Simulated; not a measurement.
`OC[CH2][GaH2]` + `CB[TeH]` → `C[B]([GaH2])[TeH]` + `CCO` at 400 K and 1 bar (formal exchange of groups at a Ga–C bond).

Isolated molecules relaxed with PBE0-D4/def2-TZVP; ΔE leaves out vibrations. CCSD(T)/CBS is the MP2 limit (def2-TZVPP, def2-QZVPP) plus CCSD(T) − MP2 in def2-TZVPP, frozen cores. def2 core potentials past Kr. For Ga, Te outer-core shells are correlated without core-valence functions, which leaves a few kJ/mol of doubt a bond. Scalar relativity is left out up to krypton. One conformer a species, not always the lowest. Close contacts that the SMILES don't draw, and that count in the energies: Ga···O 2.21 Å in `OC[CH2][GaH2]`.

```tsv
species	CCSD(T)/CBS energy (Eh)	H − E (kJ/mol)	S (J/(mol·K))
`OC[CH2][GaH2]`	-2079.41289	249.5	354.2
`CB[TeH]`	-333.59211	171.5	335.1
`C[B]([GaH2])[TeH]`	-2258.11451	195.0	426.6
`CCO`	-154.88256	231.6	290.7
```

H − E and S are ideal-gas, rigid-rotor, harmonic terms from PBE0-D4/def2-TZVP, for one conformer and one mirror image of each species. 1 Eh = 2625.50 kJ/mol, R = 8.31446 J/(mol·K).

Problem. By hand: ΔE, ΔH, ΔS and ΔG.

Solution. ΔE = (-2258.11451) + (-154.88256) − (-2079.41289) − (-333.59211) = 0.00793 Eh = 20.8 kJ/mol. Δ(H − E) = 195.0 + 231.6 − 249.5 − 171.5 = 5.6, so ΔH = 26.4 kJ/mol. ΔS = 426.6 + 290.7 − 354.2 − 335.1 = 28.0 J/(mol·K). ΔG = 26.4 − 400 × (28.0)/1000 = 15.2 kJ/mol.

Problem. By hand: the equilibrium constant, and the temperature at which ΔG would vanish if ΔH and ΔS stayed fixed.

Solution. log₁₀ K = −ΔG/(RT ln 10) = -2.0. ΔG = 0 at ΔH/ΔS = 943 K.

TΔS isn't small against ΔH here. A doubt of 5 kJ/mol in ΔE shifts log₁₀ K by 0.7 here. Other conformers and mirror images would add mixing entropy, several J/(mol·K) or more a flexible species. These are equilibria of isolated gas molecules and say nothing of rates. Largest T1 diagnostic: 0.014 (customary marks: 0.02 for closed shells, 0.045 for open ones).

Wall times of runs on species here (8 to 11 atoms): PBE0-D4/def2-TZVPP single point (4 runs), 1.9 to 4.2 s each; MP2/def2-QZVPP single point (4 runs), 15 to 29 s each; PBE0-D4/def2-TZVP relaxation (4 runs), 14 s to 2.7 min each; CCSD(T)/def2-TZVPP single point (4 runs), 30 s to 4.9 min each; PBE0-D4/def2-TZVP vibrational analysis (4 runs), 63 s to 3.2 min each. They ran on 2 to 4 threads of various Arm Neoverse and Intel Xeon processors (where recorded). Some hosts were shared, so the times are rough. The program was a development build.
